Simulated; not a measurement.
Reactions of FHSSi, SMILES `F[Si]S`.

Gas-phase electronic energies from the program, PBE0-D4/def2-TZVP geometries. CCSD(T)/CBS adds triple-zeta CCSD(T) − MP2 to the extrapolated MP2 energy (def2 sets, frozen cores). Small cases extrapolate CCSD(T) itself. DFT in def2-TZVPP. def2 core potentials past Kr. For Br, Sn outer-core shells are correlated without core-valence functions, which leaves a few kJ/mol of doubt a bond. Scalar relativity is left out up to krypton. Each species was taken in one conformer, which may not be the lowest.

| reaction | B97M-V (eV) | CCSD(T)/def2-SVP (eV) | PBE-D4 (eV) | CCSD(T)/CBS(def2) (eV) |
| --- | --- | --- | --- | --- |
| `F[Si]S` + `C[CH2][SnH2][F]` → `CC[Si]F` + `[F][SnH2][SH]` | 0.35 | 0.33 | 0.42 | 0.38 |
| `F[Si]S` + H₂O → `O[Si]F` + H₂S | -0.59 | -0.61 | -0.46 | -0.58 |
| `F[Si]S` + NH₃ → `N[Si]S` + H–F | 0.66 | 0.53 | 0.54 | 0.53 |
| `F[Si]S` + `N[Si]Br` → `N[Si]F` + `S[Si]Br` | -0.09 | -0.05 | -0.09 | -0.11 |
| `F[Si]S` + `[SiH3]N[SiH3]` → `[SiH3]N([SiH3])[Si]S` + H–F | 0.84 | 0.68 | 0.62 | 0.64 |
| `F[Si]S` + ethane → `CC[Si]S` + H–F | 1.93 | 1.79 | 1.74 | 1.77 |
| `F[Si]S` + `[SiH3]N[SiH3]` → `F[Si]N([SiH3])[SiH3]` + H₂S | -0.15 | -0.32 | -0.13 | -0.24 |

Largest T1 diagnostic: 0.015, for `F[Si]S`.

Extrapolated directly: `F[Si]S` + H₂O → `O[Si]F` + H₂S; `F[Si]S` + NH₃ → `N[Si]S` + H–F; `F[Si]S` + ethane → `CC[Si]S` + H–F.

Wall times of runs on species here (2 to 12 atoms): CCSD(T)/def2-SVP single point (18 runs), 0.15 to 14 s each; PBE0-D4/def2-TZVP vibrational analysis (18 runs), 0.8 s to 7.4 min each. They ran on 2 to 4 threads of various AMD EPYC and Arm Neoverse processors (where recorded). Some hosts were shared, and the program was a development build.
